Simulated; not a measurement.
## What each rung costs, and what it gives

Saddle point of CH8ClNSi, singlet (SiNH₄Cl ([NH2][SiH2][Cl]) + CH₄ → CH₇NSi ([CH3][SiH2][NH2]) + HCl; bonds formed: Si1–C7, Cl2–H6; bonds broken: Si1–Cl2, H6–C7), PBE0-D4/def2-TZVP structure:

```
12
angstrom
Si -0.7450 0.0631 0.3360
Cl 0.5705 -2.2613 0.1238
H -1.8288 -0.8272 -0.0981
H -1.2225 1.4707 0.1960
N -0.0502 0.0773 1.8645
H 0.5199 -0.7397 -0.7267
C 0.4829 0.3516 -1.3641
H 0.4369 -0.7181 2.2401
H 0.0228 0.9266 2.3981
H 1.0117 1.2191 -0.9737
H 1.1751 -0.1941 -2.0171
H -0.3732 0.6320 -1.9787
```

Barriers are electronic and count from the start structure reached by relaxing down the imaginary mode.

Computed with an electronic-structure code (basis: as named in each row); correlated methods freeze the cores. B3LYP uses VWN-RPA correlation. Extrapolation: Hartree–Fock as exp(−7.88 √X), correlation as X^−2.97.

Times are rough, for one single point on 4 threads of a shared host (Arm Neoverse V2).

The estimate by CCSD(T) at an estimated basis limit (MP2 extrapolated from triple and quadruple zeta, plus CCSD(T) − MP2 in triple zeta) is 60.72 kcal/mol.

```
      method       basis  time (s)  barrier (kcal/mol)  method less estimate
          HF      STO-3G   under 1              113.49                 52.77
      PBE-D4      STO-3G   under 1               75.90                 15.18
       SPW92    def2-SVP   under 1               43.91                -16.81
    B3LYP-D4       6-31G   under 1               56.15                 -4.57
      PBE-D4    def2-SVP   under 1               52.41                 -8.31
     PBE0-D4    def2-SVP   under 1               56.44                 -4.28
       SPW92  def2-TZVPP         1               43.44                -17.28
      PBE-D4  def2-TZVPP         2               52.23                 -8.49
     BLYP-D4  def2-TZVPP         2               57.16                 -3.55
    B3LYP-D4  def2-TZVPP         2               59.91                 -0.81
    BHLYP-D4  def2-TZVPP         2               64.47                  3.75
     PBE0-D4  def2-TZVPP         2               55.95                 -4.77
CAM-B3LYP-D4  def2-TZVPP         2               61.21                  0.49
     CCSD(T)    def2-SVP         3               67.84                  7.12
     wB97M-V    def2-SVP         3               59.56                 -1.16
   r2SCAN-D4  def2-TZVPP         3               55.59                 -5.12
  r2SCAN0-D4  def2-TZVPP         4               57.98                 -2.73
  RPA on PBE  def2-TZVPP         4               62.87                  2.15
      B2PLYP  def2-TZVPP         4               62.01                  1.30
    PBE-QIDH  def2-TZVPP         4               59.31                 -1.40
     wB97X-V  def2-TZVPP         6               60.93                  0.21
     wB97M-V  def2-TZVPP         7               59.31                 -1.40
      B97M-V  def2-TZVPP         8               60.17                 -0.55
         MP2  def2-QZVPP        18               59.65                 -1.07
     CCSD(T)  def2-TZVPP       100               62.10                  1.38
```

All methods are single points on the PBE0-D4 structures.

T1 diagnostic: at most 0.011.

Labels in which every atom is bracketed show which atoms are joined, not bond orders.
